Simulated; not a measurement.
Saddle point of C$_{2}$H$_{7}$AlS, singlet (C₂H₇AlS ([CH3][Al]([CH3])[SH]) → CH₃AlS ([CH3][Al][S]) + CH₄; bonds formed: C2–H4; bonds broken: Al1–C2, S3–H4), PBE0-D4/def2-TZVP structure:

```
11
angstrom
Al 0.0393 -0.4543 -0.7024
C 0.6710 1.3760 0.1718
S 0.9473 -0.1433 -2.5399
H 0.9710 0.9511 -1.1391
C -1.0242 -1.5123 0.5226
H 1.2598 2.2488 -0.1246
H 1.1711 0.9549 1.0510
H -0.3183 1.7554 0.4503
H -1.9246 -0.9729 0.8297
H -0.4599 -1.7539 1.4274
H -1.3326 -2.4494 0.0533
```

Energies are electronic, without zero-point energy. Barriers and step energies count from the start structure reached by relaxing down the imaginary mode; all methods use the PBE0-D4 structures, on which another method's saddle can fall below an end. Basis: def2-TZVPP, with def2-QZVPP for the basis limit; cores frozen in the correlated methods. B3LYP uses VWN-RPA correlation. Extrapolation: Hartree–Fock as exp(−7.88 √X), correlation as X^−2.97.

| method | barrier (eV) | step energy (eV) |
| --- | --- | --- |
| SPW92 | 1.417 | 0.912 |
| PBE-D4 | 1.600 | 0.741 |
| BLYP-D4 | 1.766 | 0.632 |
| r2SCAN-D4 | 1.703 | 0.815 |
| B97M-V | 1.839 | 0.756 |
| PBE0-D4 | ? | 0.848 |
| B3LYP-D4 | ? | 0.738 |
| r2SCAN0-D4 | 1.840 | 0.878 |
| BHLYP-D4 | 2.134 | 0.842 |
| CAM-B3LYP-D4 | 2.020 | 0.861 |
| wB97X-V | 2.040 | 0.935 |
| wB97M-V | 1.977 | 0.862 |
| B2PLYP | 1.939 | 0.755 |
| PBE-QIDH | 1.915 | 0.893 |
| RPA on PBE | ? | 0.780 |
| HF | 2.562 | 0.827 |
| MP2 | 1.902 | 0.805 |
| CCSD | 2.134 | 0.859 |
| CCSD(T) | 2.007 | 0.818 |

Problem. Fill in the withheld barriers. (To be estimated.)

Solution. Computed: RPA on PBE 2.017; PBE0-D4 1.786; B3LYP-D4 1.906 eV. Each is the energy of the saddle less that of the start structure, by the same method.

For comparison, the barrier by CCSD(T) at an estimated basis limit (MP2 extrapolated from triple and quadruple zeta, plus CCSD(T) − MP2 in triple zeta) is 1.957 eV.

The T1 diagnostic stays at or below 0.016.

Labels in which every atom is bracketed show which atoms are joined, not bond orders.

For scale, one of the runs: CCSD(T)/def2-TZVPP, 244 basis functions, launched by `dft run in.yaml --threads 4 --pin off --events-out ev --progress --plain --max-ram 9574MiB`. Time: 2.3 min of wall clock on 4 CPU threads of an Intel Xeon; the host was shared. Peak host memory: 4.5 GiB.
